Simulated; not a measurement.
Values are calculated unless marked as measured or tabulated.
All-electron atom: Md+ in [Hg] 5f13.5 6p5.5 7s1 (fractional occupations, a model configuration). Code: a radial shooting solver on a logarithmic mesh with Libxc functionals. Model: scalar-relativistic Kohn-Sham, PW91, spin-polarised, spherical densities, finite nucleus; open shells are filled with parallel spins first (spin-orbit coupling, left out, can overturn this in heavy ions); Fermi nuclear charge, rms radius 5.89 fm (estimated from 0.836 A^(1/3) + 0.57 fm).

Normalised radial functions P(r) = r R(r), r in bohr:

```
   r/bohr * 6s up, o 6p up, + 7s down (the largest magnitude, 1.05, reaches the edge; | marks zero, & curves that meet)
0.0008021                             o+*
 0.001286                             o+ *
 0.002078                             o+ *
 0.003332                             |&  *
 0.005384                             |&  *
 0.008632                             |+&
  0.01395                            *+  o
  0.02254                         *  +|   o
  0.03614                        *  + |   o
  0.05841                            o+*
  0.09364                       o     | +     *
   0.1513                          * +o
   0.2426                    *     +  |       o
   0.3921                       o     |   +        *
   0.6336                     o       + *
    1.016  *                   +      |                o
    1.642           *                 |   +                 o
    2.632                          *  |        o     +
    4.253                             *o          +
    6.819                             &  +
    11.02                             &
```

6s up: eigenvalue -68.540 eV, 5 radial nodes at r = 0.0129, 0.0542, 0.140, 0.305, 0.650 bohr, <r> = 1.23 bohr, 90 % of the charge inside 1.76 bohr. 6p up: eigenvalue -32.375 eV, 4 radial nodes at r = 0.0524, 0.149, 0.337, 0.748 bohr, <r> = 1.59 bohr, 90 % of the charge inside 2.32 bohr. 7s down (empty): eigenvalue -9.291 eV, 6 radial nodes at r = 0.0128, 0.0542, 0.140, 0.304, 0.634, 1.47 bohr, <r> = 3.42 bohr, 90 % of the charge inside 4.93 bohr.

Cost: the run behind this needed 0.39 s of wall time on one thread (processor not recorded).
